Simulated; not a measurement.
A nudged elastic band was laid between two geometries of CH6FPSi (10 atoms, charge 0, multiplicity 1).

The calculation used an electronic-structure code, UKS B3LYP-D4/def2-SVP.

```
movable images  : 7
climbing image  : yes
spring          : 5.0 eV/Å²
optimiser       : quadratic models (default)
start path      : through a guess of the saddle point
force threshold : 0.05 eV/Å
iteration limit : 40
end points      : relaxed
```

Initial state:

```xyz
10
Properties=species:S:1:pos:R:3
C 0.041 1.342 0.089
Si -0.327 -0.394 0.679
F 0.484 -0.630 2.080
P 0.313 -2.047 -0.742
H -0.509 1.559 -0.841
H -0.261 2.082 0.849
H 1.117 1.471 -0.110
H -1.781 -0.569 0.963
H -0.488 -1.507 -1.799
H 1.493 -1.357 -1.166
```

Final state:

```xyz
10
Properties=species:S:1:pos:R:3
C 0.153 1.680 0.176
Si -0.853 0.302 1.073
F 0.225 -0.083 2.278
P -0.093 -1.563 -0.569
H -0.199 1.844 -0.858
H -0.027 2.623 0.725
H 1.241 1.508 0.166
H -0.470 -2.826 -0.044
H -0.977 -1.546 -1.680
H 1.084 -1.991 -1.264
```

(1) What changes between the two ends?

(2) What energy profile does the band end with?

(3) What is the geometry of the highest image?

The band took 11 iterations and roughly 8 core-minutes.

Answers

(1) Bonds broken: Si2–H8. Bonds formed: P4–H8.

(2) It converged. The highest image is number 5 of 0 to 8, 73.0 kcal/mol above the first end and 33.6 kcal/mol above the last; the last end lies 39.5 kcal/mol above the first. Neighbouring images differ by up to 1.3 eV, so the band resolves the path poorly. A vibrational analysis at the climbing image gives one clearly imaginary mode, 1119i cm⁻¹: a first-order saddle point. The orbitals were unrestricted but ended closed-shell.

| image | path coordinate (Å) | energy (kcal/mol) | Si2–H8 (Å) | P4–H8 (Å) |
| --- | --- | --- | --- | --- |
| 0 | 0.00 | 0.0 | 1.49 | 3.08 |
| 1 | 0.55 | 0.9 | 1.49 | 2.97 |
| 2 | 1.10 | 6.0 | 1.49 | 2.71 |
| 3 | 1.66 | 20.6 | 1.50 | 2.35 |
| 4 | 2.21 | 50.2 | 1.61 | 1.94 |
| 5 | 2.76 | 73.0 | 1.93 | 1.60 |
| 6 | 3.41 | 51.1 | 2.50 | 1.43 |
| 7 | 4.06 | 40.4 | 3.11 | 1.42 |
| 8 | 4.72 | 39.5 | 3.34 | 1.42 |

(3) 
```xyz
10
Properties=species:S:1:pos:R:3
C 0.076 1.730 0.194
Si -0.461 -0.017 0.701
F 0.362 -0.249 2.108
P 0.172 -1.817 -0.628
H -0.257 1.962 -0.830
H -0.361 2.475 0.880
H 1.174 1.815 0.248
H -1.028 -1.844 0.424
H -0.772 -1.580 -1.657
H 1.180 -2.526 -1.437
```

Run time: 4.3 min on 2 threads of Intel(R) Xeon(R) Platinum 8259CL CPU @ 2.50GHz (Skylake/Cascade Lake), on a shared host, peak memory 0.3 GiB.
